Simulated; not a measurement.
System: CsLi, charge 0, multiplicity 1. SMILES: [Li][Cs]
Geometry from a B3LYP-D3(BJ)/def2-TZVP optimisation:
```
Cs
Li 1 3.7473
```
Charge 0, spin multiplicity 1.

Wanted: vertical electron affinity (to the doublet state of charge -1; a negative value means that the extra electron is unbound and the number depends on the basis; each state is the SCF solution reached for its spin; the UHF <S^2> is 1.21 for the doublet (pure: 0.75); for the doublet the Hartree-Fock reference is unstable and T1 is 0.162; for the singlet the Hartree-Fock reference is unstable and T1 is 0.036), in eV. Cores are frozen in the correlated levels unless marked. Open shells are spin-unrestricted. Spin-orbit coupling is left out. The frozen core is the preceding noble-gas configuration, with the filled d and f shells of earlier blocks. The outer core of K, Ca and their heavier congeners is not correlated, a term that matters for these elements. In def2 rows, elements after Kr have scalar-relativistic effective core potentials. Anions need diffuse functions: def2-D sets add few. 

```csv
level,program,vertical electron affinity (eV)
SVWN5/def2-TZVPD,unnamed code,0.49
PBE/def2-TZVPD,unnamed code,0.46
r2SCAN/def2-TZVPD,unnamed code,0.49
B3LYP/def2-TZVPD,unnamed code,___
PBE0/def2-TZVPD,unnamed code,0.47
BHLYP/def2-TZVPD,unnamed code,0.32
CAM-B3LYP/def2-TZVPD,unnamed code,0.39
wB97M-V/def2-TZVPD,unnamed code,0.25
wB97X-V/def2-TZVPD,unnamed code,___
wB97X/def2-TZVPD,unnamed code,___
CCSD/def2-SVPD,unnamed code,0.40
CCSD/def2-TZVPPD,unnamed code,0.37
CCSD/def2-QZVPPD,unnamed code,___
```

Question: Fill in the missing entries.

Answer: 
- B3LYP/def2-TZVPD, vertical electron affinity (eV): 0.42
- wB97X-V/def2-TZVPD, vertical electron affinity (eV): 0.33
- wB97X/def2-TZVPD, vertical electron affinity (eV): 0.31
- CCSD/def2-QZVPPD, vertical electron affinity (eV): 0.38
